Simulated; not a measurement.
Question: The mean radii <r> (bohr) of the occupied orbitals of an atom or ion are listed with their occupations. All-electron calculation, Dirac Kohn-Sham, exchange-only PBE, spin-unpolarised, spherical densities, finite nucleus; Fermi nuclear charge, rms radius of each element as measured or else 0.836 A^(1/3) + 0.57 fm. Program: a radial shooting solver on a logarithmic mesh with Libxc functionals.

orbital  occ.      <r>
1s1/2       2  0.01480
2s1/2       2  0.06090
2p1/2       2  0.04961
2p3/2       4  0.05888
3s1/2       2   0.1495
3p1/2       2   0.1396
3p3/2       2   0.1536

Name the element and its charge. Open shells, if any, fill j = l - 1/2 first.

Answer: Z = 87, francium, charge +71: Fr71+ in [Ne] 3s2 3p4. The 1s radius gives Z: for a bare nucleus <r> = (2 gamma + 1)/(2Z) with gamma = sqrt(1 - (Z/c)^2), 0.01463 bohr for Z = 87, and screening makes it slightly larger (0.01480 here). The occupations add up to 16, and the charge is Z minus that.

Time and hardware: the run behind this needed 0.07 s of wall time on one thread (processor not recorded).
